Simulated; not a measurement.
Reactions of CH5ClOSi (`C[SiH](O)Cl`).

Program: an electronic-structure code. Geometries: PBE0-D4/def2-TZVP. ΔE: electronic, gas phase. CCSD(T)/CBS adds triple-zeta CCSD(T) − MP2 to the extrapolated MP2 energy (def2 sets, frozen cores). This one scheme is used for every species. No spin–orbit coupling; open shells (•) take unrestricted orbitals. Elements past krypton have def2 core potentials. For I outer-core shells are correlated without core-valence functions, which leaves a few kJ/mol of doubt a bond. One conformer a species, not always the lowest. Close contacts that the SMILES don't draw, and that count in the energies: Al···F 2.02 Å in `FC[SiH2][AlH][Cl]`.

(1) Order these by ΔE at CCSD(T)/CBS, lowest first. (Best estimate.)
A. `C[SiH](O)Cl` + `Cl[SiH](Cl)I` → `O[SiH](Cl)[SiH](Cl)Cl` + `CI`
B. `C[SiH](O)Cl` + `F[C](F)F`• → `C[Si](O)Cl`• + `FC(F)F`
C. `C[SiH](O)Cl` + `FC[SiH2][AlH][Cl]` → `C[SiH](Cl)CF` + `O[SiH2][AlH][Cl]`
D. `C[SiH](O)Cl` + `Cl[SiH2]Cl` → `O[SiH](Cl)[SiH](Cl)Cl` + CH₄
E. `C[SiH](O)Cl` + `O[SiH3]` → `C[SiH](O)O[SiH3]` + HCl
F. `C[SiH](O)Cl` + `CCC(C)S` → `C[Si](O)(S)Cl` + `CCCC`
G. `C[SiH](O)Cl` + `O[SiH](F)O[SiH2]F` → `C[Si@H](O)O[Si@@H](O)F` + `F[SiH2]Cl`

Largest T1 diagnostic: 0.014, for `F[C](F)F`•.

## Answers

(1) F (-111.7 kJ/mol), B (-65.4 kJ/mol), E (-21.6 kJ/mol), G (-0.5 kJ/mol), D (+12.4 kJ/mol), C (+49.7 kJ/mol), A (+145.2 kJ/mol).

Wall times of runs on species here (2 to 15 atoms): PBE0-D4/def2-TZVP vibrational analysis (15 runs), 1.5 s to 4.3 min each on 2 to 4 threads; PBE0-D4/def2-TZVP relaxation (21 runs), 0.65 s to 1.8 min each on 2 to 4 threads, plus one NVIDIA H100 GPU for 3 of the runs. They ran on various AMD EPYC, Arm Neoverse and Intel Xeon processors (where recorded). Some hosts and some GPUs were shared, and the program was a development build.
